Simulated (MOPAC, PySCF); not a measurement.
Isomers of C3H4O. All species are isolated molecules in the gas phase. One relaxed conformer stands for each flexible species; it need not be the lowest. Strings in code marks are SMILES.

Quantity: electronic energy of isomers of C3H4O relative to `CC=C=O`, in kcal/mol. Semi-empirical values (MOPAC) are differences of heats of formation.

Level 1: B3LYP/6-311+G** // PBE-D3(BJ)/def2-TZVP (PySCF)
Level 2: frozen-core MP2/6-31G* // PBE-D3(BJ)/def2-TZVP (PySCF)
Level 3: HF/STO-3G // PBE-D3(BJ)/def2-TZVP (PySCF)
Level 4: PM6 // PBE-D3(BJ)/def2-TZVP (MOPAC)

```json
[
 {"species": "`C#COC`", "level 2": "44.7", "level 3": "26.1", "level 4": "47.9"},
 {"species": "`C#CCO`", "level 2": "33.7", "level 3": "25.8", "level 4": "31.3"},
 {"species": "`C=C1CO1`", "level 2": "32.1", "level 3": "19.9", "level 4": "36.6"},
 {"species": "`OC1C=C1` (H–O–C–C torsion 114°)", "level 2": "46.7", "level 3": "45.0", "level 4": "45.4"},
 {"species": "`C=C=CO`", "level 2": "32.8", "level 3": "33.1", "level 4": "20.5"}
]
```

### Question
What does level 1 give for each, and how far do the other levels lie from it on average?

### Answer

- `C#COC`: 44.6
- `C#CCO`: 31.3
- `C=C1CO1`: 33.0
- `OC1C=C1` (H–O–C–C torsion 114°): 45.6
- `C=C=CO`: 24.8
Mean absolute difference from level 1, which has limits of its own, over these rows (drawn at random from the members that have all these levels): level 2 2.48 kcal/mol, level 3 9.20 kcal/mol, level 4 2.30 kcal/mol.
